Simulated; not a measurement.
Results of a calculation; reference values are marked as such.
Th XXX, 61 electrons, occupied as [Kr] 4d10 4f14 5s1.

Code: a radial shooting solver on a logarithmic mesh with Libxc functionals. Model: scalar-relativistic Kohn-Sham, PBEsol, spin-polarised, spherical densities, point nucleus; open shells are filled with parallel spins first (spin-orbit coupling, left out, can overturn this in heavy ions).

Energy parts (eV):
| part | energy |
|---|---|
| total | -709378.50 |
| kinetic | 829190.30 |
| electron-nucleus | -1740796.85 |
| Hartree | 213562.60 |
| exchange-correlation | -11334.55 |

Orbitals (lengths in bohr, moments of r in powers of bohr; <r^-3> diverges for s and p1/2; r(max) is where P^2 peaks):
orbital  occ.  eigenvalue (eV)  <1/r>  <r^-3>    r(max)      <r>
1s up       1        -110855.5  118.3       -  0.008439  0.01409
1s down     1        -110855.1  118.3       -  0.008439  0.01409
2s up       1        -21215.33  27.85       -   0.04991  0.05917
2s down     1        -21215.07  27.85       -   0.04991  0.05917
2p up       3        -17880.96  23.49   43340   0.04242  0.05485
2p down     3        -17880.72  23.49   43340   0.04242  0.05485
3s up       1        -5902.121  10.29       -    0.1410   0.1525
3s down     1        -5901.867  10.29       -    0.1410   0.1525
3p up       3        -4970.816  9.060   10460    0.1433   0.1562
3p down     3        -4970.561  9.060   10460    0.1433   0.1562
3d up       5        -4140.480  8.432    1186    0.1169   0.1419
3d down     5        -4140.231  8.432    1186    0.1169   0.1419
4s up       1        -2048.723  4.516       -    0.3135   0.3290
4s down     1        -2048.244  4.517       -    0.3135   0.3290
4p up       3        -1741.034  4.005    2779    0.3336   0.3522
4p down     3        -1740.445  4.006    2781    0.3336   0.3520
4d up       5        -1424.064  3.640   289.6    0.3358   0.3631
4d down     5        -1423.344  3.643   290.0    0.3357   0.3627
4f up       7        -1086.135  3.326   65.75    0.2905   0.3545
4f down     7        -1085.368  3.330   65.90    0.2904   0.3540
5s up       1        -972.9329  2.237       -    0.6263   0.6352
5s down     0        -969.6429  2.239       -    0.6257   0.6350
5p up       0        -860.2882  2.024   887.1    0.6779   0.6855
5p down     0        -856.9671  2.023   886.7    0.6777   0.6856
5d up       0        -735.5650  1.838   91.99    0.7280   0.7362
5d down     0        -732.3473  1.836   91.77    0.7283   0.7366
6s up       0        -576.9243  1.355       -     1.085    1.047
6s down     0        -574.1614  1.356       -     1.084    1.047

The highest occupied level is 5s up at -972.93 eV. Summed over all electrons, <r^2> = 5.572 bohr^2, which gives a Langevin (diamagnetic) susceptibility term of -4.41 x 10^-6 cm^3/mol. Spin moment in Bohr magnetons: 1.

The run behind this took 0.29 s of wall time on one thread (processor not recorded).
